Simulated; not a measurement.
Gas-phase electronic energies from the program, PBE0-D4/def2-TZVP geometries. CCSD(T)/CBS is the MP2 limit (def2-TZVPP, def2-QZVPP) plus CCSD(T) − MP2 in def2-TZVPP, frozen cores. This one scheme is used for every species. Functionals use def2-TZVPP. B3LYP here is the variant with VWN-RPA as its local correlation; programs differ in this. For Ge outer-core shells are correlated without core-valence functions, which leaves a few kJ/mol of doubt a bond. Scalar relativity is left out up to krypton. Each species was taken in one conformer, which may not be the lowest.

`[CH3][GeH2][AlH][C]#N` + `CC1CC1` → `[CH3][AlH][GeH2][CH3]` + `N#CC1CC1`  (formal exchange of groups at the Al–C bond)

```csv
level,ΔE (kcal/mol)
PBE0-D4,7.2
B3LYP,8.2
HF/def2-TZVPP,11.5
CCSD/def2-TZVPP,10.6
HF/def2-QZVPP,11.5
SCS-MP2/def2-QZVPP,10.7
HF/CBS(def2),11.5
CCSD/CBS(def2),10.4
```

(1) What does CCSD(T)/CBS give? (Best estimate.)

Largest T1 diagnostic among the species: 0.012.

Results:

(1) The program gave: +10.1 kcal/mol. The listed levels differ from it by -2.9, -1.9, 1.4, 0.5, 1.4, 0.6, 1.4, 0.3 kcal/mol.

From PBE to PBE0 (25 % exact exchange), in def2-TZVPP and without D4, ΔE moves by +0.9 kcal/mol. In def2-TZVPP, CCSD(T) changes the Hartree–Fock value by −1.1 kcal/mol (the triples alone add −0.2 kcal/mol) and MP2 changes it by −1.4 kcal/mol.

CCSD(T)/CBS has its own doubt, a few kJ/mol and more with outer-core shells, so smaller differences from it don't rank the levels.

Wall-clock times of runs on species here (10 to 13 atoms): PBE0-D4/def2-TZVPP single point (4 runs), 1.5 to 3.9 s each; CCSD(T)/def2-TZVPP single point (4 runs), 63 s to 8 min each. They ran on 2 to 4 threads of various Arm Neoverse and Intel Xeon processors. The hosts were shared, so the times are rough. The program was a development build.
